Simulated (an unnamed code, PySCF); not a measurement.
C₃H₁₀AlNSe, singlet, geometry from GFN2-xTB (such geometries of metal compounds can be far from the true shape), with bond 10-7 at 1.8 times its length. Base run: CASSCF(6,6)/STO-3G (PySCF).

The PySCF input:
```python
from pyscf import gto, scf, mcscf
import numpy

mol = gto.M(
    atom='''
Al   -0.63099171   -0.17908473   -0.29194309
C    -2.31400558   -1.15999246   -0.66561608
H    -2.27156252   -2.16759126   -0.23786989
H    -2.51063020   -1.26702041   -1.73677767
H    -3.19136292   -0.66978586   -0.23238209
N    -0.17664527    1.38000095   -1.06554654
C     1.10868080    2.05661495   -1.06563485
C    -1.16795156    2.10620826   -1.83787221
H     1.48198127    2.18707068   -2.08817936
H     0.97648596    3.84131367   -0.23136106
H     1.83418535    1.46014755   -0.50834533
H    -1.34025894    3.10573200   -1.42167683
H    -0.85312549    2.22383125   -2.88110770
H    -2.10744276    1.55358883   -1.81664534
Se    0.88957989   -1.03246541    1.25248406
H     1.35632788    0.28084709    1.60950012
''',
    basis='sto-3g',
    verbose=4,
)

mf = scf.RHF(mol)
mf.kernel()
mc = mcscf.CASSCF(mf, 6, 6)
mc.fix_spin_(ss=0.0)
mc.kernel()
occ = numpy.linalg.eigvalsh(mc.fcisolver.make_rdm1(mc.ci, mc.ncas, mc.nelecas))[::-1]
ss = mc.fcisolver.spin_square(mc.ci, mc.ncas, mc.nelecas)[0]
print('natural occupations', occ.round(4), ' <S^2>', round(ss, 4))
```

Programs used: unnamed code, PySCF; a row that names a program was run with it.

Each row names what was changed in the base input (with any setting that the change needs).

```json
[
 {"change": "base", "ΔE vs base (mEh)": "0.000", "natural occupations": "1.99 1.98 1.72 0.28 0.02 0.01", "<S^2> of the state": "0.00"},
 {"change": "active space = 6 electrons, 7 orbitals", "ΔE vs base (mEh)": "…", "natural occupations": "…", "<S^2> of the state": "0.00"},
 {"change": "correction = SC-NEVPT2", "ΔE vs base (mEh)": "-233.8", "natural occupations": "1.99 1.98 1.72 0.28 0.02 0.01", "<S^2> of the state": "0.00"},
 {"change": "active space = 8 electrons, 8 orbitals", "ΔE vs base (mEh)": "-18.593", "natural occupations": "1.99 1.98 1.97 1.72 0.28 0.03 0.02 0.01", "<S^2> of the state": "0.00"},
 {"change": "orbitals = fixed (CASCI)", "ΔE vs base (mEh)": "61.580", "natural occupations": "2.00 1.99 1.88 0.12 0.01 0.00", "<S^2> of the state": "0.00"},
 {"change": "solver = newton", "ΔE vs base (mEh)": "0.000", "natural occupations": "1.99 1.98 1.72 0.28 0.02 0.01", "<S^2> of the state": "0.00"},
 {"change": "code = unnamed; correction = SC-NEVPT2, all electrons", "ΔE vs base (mEh)": "…", "natural occupations": "-", "<S^2> of the state": "-"},
 {"change": "state_average = 2 states", "ΔE vs base (mEh)": "10.493", "natural occupations": "-", "<S^2> of the state": "-"},
 {"change": "code = unnamed", "ΔE vs base (mEh)": "-16.024", "natural occupations": "-", "<S^2> of the state": "-"},
 {"change": "active space = 10 electrons, 9 orbitals", "ΔE vs base (mEh)": "-20.146", "natural occupations": "2.00 1.99 1.98 1.97 1.72 0.28 0.03 0.02 0.01", "<S^2> of the state": "0.00"},
 {"change": "active space = 8 electrons, 9 orbitals", "ΔE vs base (mEh)": "…", "natural occupations": "…", "<S^2> of the state": "0.00"}
]
```

Task: Some entries are withheld; supply them.

Result: 
- active space = 6 electrons, 7 orbitals, ΔE vs base (mEh): -9.205
- active space = 6 electrons, 7 orbitals, natural occupations: 1.98 1.97 1.72 0.28 0.03 0.01 0.00
- code = unnamed; correction = SC-NEVPT2, all electrons, ΔE vs base (mEh): -242.1
- active space = 8 electrons, 9 orbitals, ΔE vs base (mEh): -36.292
- active space = 8 electrons, 9 orbitals, natural occupations: 1.98 1.98 1.97 1.73 0.28 0.03 0.02 0.01 0.00

Active orbitals are taken around the Fermi level unless the row says otherwise; CASSCF can end in different local minima, and two programs can end on different orbitals. State-averaged rows give the lowest state.
